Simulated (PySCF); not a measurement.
## What settings do to a single point of Yb(Cp)3

The sound run of Yb(Cp)3 (singlet in the valence; each metal's 4f electrons, 13 of them, lie in its core potential, out of spins and levels) uses PySCF 2.14.0, RKS r2SCAN, Yb lcecp-1-SVP with ECP59, C def2-SVP, H def2-SVP; non-relativistic Hamiltonian with scalar-relativistic core potentials where named; density fitting; no spin-orbit coupling, grid (50, 194), threshold 1e-8 Eh and 55 cycles, at the relaxed geometry:

```xyz
31

Yb    0.0000    0.0000    0.0000
C     2.4236   -1.2209    0.0000
C     2.3808   -0.3906   -1.1467
C     2.3655    0.9647   -0.7079
C     2.3655    0.9647    0.7079
C     2.3808   -0.3906    1.1467
H     2.4564   -2.3098    0.0000
H     2.4155   -0.7277   -2.1854
H     2.3706    1.8436   -1.3539
H     2.3706    1.8436    1.3539
H     2.4155   -0.7277    2.1854
C    -0.1545    2.7093    0.0000
C    -0.8521    2.2572   -1.1467
C    -2.0183    1.5662   -0.7079
C    -2.0183    1.5662    0.7079
C    -0.8521    2.2572    1.1467
H     0.7721    3.2822    0.0000
H    -0.5775    2.4558   -2.1854
H    -2.7818    1.1312   -1.3539
H    -2.7818    1.1312    1.3539
H    -0.5775    2.4558    2.1854
C    -2.2691   -1.4885    0.0000
C    -1.5287   -1.8665   -1.1467
C    -0.3473   -2.5310   -0.7079
C    -0.3473   -2.5310    0.7079
C    -1.5287   -1.8665    1.1467
H    -3.2285   -0.9724    0.0000
H    -1.8380   -1.7280   -2.1854
H     0.4113   -2.9747   -1.3539
H     0.4113   -2.9747    1.3539
H    -1.8380   -1.7280    2.1854
```

There Yb1 has a Mulliken charge of 0.63 e and the dipole about the centre of mass is 0.00 D. Each run below changes one thing and starts from free metal ions and neutral atoms unless it says otherwise; with 55 cycles, smearing, a level shift and second-order steps follow where DIIS fails, and their cycles count. Energy shifts count from the sound run. On f atoms grids over 110 angular points are at least (60, 302).

```csv
change,outcome,cycles,energy shift (eV),largest force component (eV/Å),charge on Yb1 (e),dipole about the centre of mass (D)
"spin (2S) set to 3, limit 60 cycles",refused,–,–,–,–,–
threshold 0.001,converged,6,0.0003,0.01,0.63,0.00
```

Question: One further run converged with energy shift (eV) -0.22, largest force component (eV/Å) 0.13, charge on Yb1 (e) 0.64, dipole about the centre of mass (D) 0.01. Which change was it?
A. grid (30, 86)
B. start from a density of up to 30 smeared cycles (not counted)
C. all coordinates × 0.94

Answer: A.

Question: And the other changes listed?

Answer: 
```json
{"change": "all coordinates × 0.94", "outcome": "converged", "cycles": "9", "energy shift (eV)": "4.73", "largest force component (eV/Å)": "3.07", "charge on Yb1 (e)": "0.43", "dipole about the centre of mass (D)": "0.00"}
{"change": "start from a density of up to 30 smeared cycles (not counted)", "outcome": "converged", "cycles": "8", "energy shift (eV)": "0.0000", "largest force component (eV/Å)": "0.01", "charge on Yb1 (e)": "0.63", "dipole about the centre of mass (D)": "0.00"}
```

Forces carry noise of the integration grid, about 0.01 to 0.03 eV/Å.

No frequency check is given that shows the relaxed geometry to be a minimum. An lcecp potential fixes the number of 4f electrons, so in runs with it no electron can move into or out of that shell.

Time and hardware: 6 of the runs behind this (PySCF; inputs of 31 atoms) took 24 s to 6.2 min of wall time each (median 37 s), on 8 threads of Arm Neoverse V1. The hosts were shared, so the times are rough.
